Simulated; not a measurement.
Program: an electronic-structure code.

Input:

```yaml
crystal:
  periodic: [false, false, false]
  atoms:
    - { symbol: C, position_ang: [-1.306205, -1.172001, 1.519431] }
    - { symbol: B, position_ang: [-0.38705, -0.717154, 0.363123] }
    - { symbol: C, position_ang: [0.551346, -1.060934, -0.801899] }
    - { symbol: C, position_ang: [-0.082056, 0.355762, -0.706997] }
    - { symbol: F, position_ang: [-1.112297, 0.647896, -1.630716] }
    - { symbol: Si, position_ang: [1.073299, 1.837786, -0.513315] }
    - { symbol: H, position_ang: [-1.235588, -2.239061, 1.779061] }
    - { symbol: H, position_ang: [-2.358911, -0.916101, 1.300961] }
    - { symbol: H, position_ang: [-1.051471, -0.580196, 2.420306] }
    - { symbol: H, position_ang: [1.644262, -1.117983, -0.812391] }
    - { symbol: H, position_ang: [0.090388, -1.758295, -1.519154] }
    - { symbol: H, position_ang: [2.13684, 1.494102, 0.483975] }
    - { symbol: H, position_ang: [0.306569, 3.026985, -0.030581] }
    - { symbol: H, position_ang: [1.717975, 2.169894, -1.822903] }
basis:
  gaussian: { orbitals: cc-pVDZ }
hamiltonian:
  xc: b3lyp
neb:
  order_check: false
  images: 5
  f_tol: 0.05
  max_iterations: 8
  final_atoms:
    - { symbol: H, position_ang: [1.76253792, 2.16338887, -1.79034427] }
    - { symbol: H, position_ang: [0.49009951, 3.00817374, 0.10931306] }
    - { symbol: H, position_ang: [2.24703851, 1.35114251, 0.46049842] }
    - { symbol: H, position_ang: [-0.07579621, -1.66770067, -1.61321088] }
    - { symbol: H, position_ang: [1.54171956, -1.16076031, -0.94151177] }
    - { symbol: H, position_ang: [-2.35542284, -0.99875798, 1.2449963] }
    - { symbol: H, position_ang: [-1.18497497, -2.23755372, 1.80763414] }
    - { symbol: H, position_ang: [-1.12579117, -0.54682446, 2.40870757] }
    - { symbol: Si, position_ang: [1.16118921, 1.80302007, -0.46735111] }
    - { symbol: F, position_ang: [-1.14819849, 0.79728918, -1.51585484] }
    - { symbol: C, position_ang: [-0.08524699, 0.39935176, -0.67115171] }
    - { symbol: C, position_ang: [0.45528312, -1.04324379, -0.8782536] }
    - { symbol: B, position_ang: [-0.39646196, -0.71533988, 0.3555052] }
    - { symbol: C, position_ang: [-1.29887422, -1.18148533, 1.51992449] }
  initial_path: idpp
```

Run as:

```bash
$ dft run input.yaml --threads 2 --pin off --max-ram 3072MiB --backend cpu --events-out ev --progress --plain --runs-dir out
```

Question: What happens when this is run?

Answer: The input was rejected before any iteration.

```
Error: 12 input errors — fix all and re-run
  1. invalid value for `neb.final_atoms`: atom 0 is H but atom 0 of crystal.atoms is C — the final endpoint must list the same atoms in the same order
  2. invalid value for `neb.final_atoms`: atom 1 is H but atom 1 of crystal.atoms is B — the final endpoint must list the same atoms in the same order
  3. invalid value for `neb.final_atoms`: atom 2 is H but atom 2 of crystal.atoms is C — the final endpoint must list the same atoms in the same order
  4. invalid value for `neb.final_atoms`: atom 3 is H but atom 3 of crystal.atoms is C — the final endpoint must list the same atoms in the same order
  5. invalid value for `neb.final_atoms`: atom 4 is H but atom 4 of crystal.atoms is F — the final endpoint must list the same atoms in the same order
  6. invalid value for `neb.final_atoms`: atom 5 is H but atom 5 of crystal.atoms is Si — the final endpoint must list the same atoms in the same order
  7. invalid value for `neb.final_atoms`: atom 8 is Si but atom 8 of crystal.atoms is H — the final endpoint must list the same atoms in the same order
  8. invalid value for `neb.final_atoms`: atom 9 is F but atom 9 of crystal.atoms is H — the final endpoint must list the same atoms in the same order
  9. invalid value for `neb.final_atoms`: atom 10 is C but atom 10 of crystal.atoms is H — the final endpoint must list the same atoms in the same order
 10. invalid value for `neb.final_atoms`: atom 11 is C but atom 11 of crystal.atoms is H — the final endpoint must list the same atoms in the same order
 11. invalid value for `neb.final_atoms`: atom 12 is B but atom 12 of crystal.atoms is H — the final endpoint must list the same atoms in the same order
 12. invalid value for `neb.final_atoms`: atom 13 is C but atom 13 of crystal.atoms is H — the final endpoint must list the same atoms in the same order
```

The B3LYP/cc-pVDZ path search behind this (14 atoms in its input) lasted 0.03 s of wall time on 2 threads of Arm Neoverse V2. The host was shared, and the program was a development build.
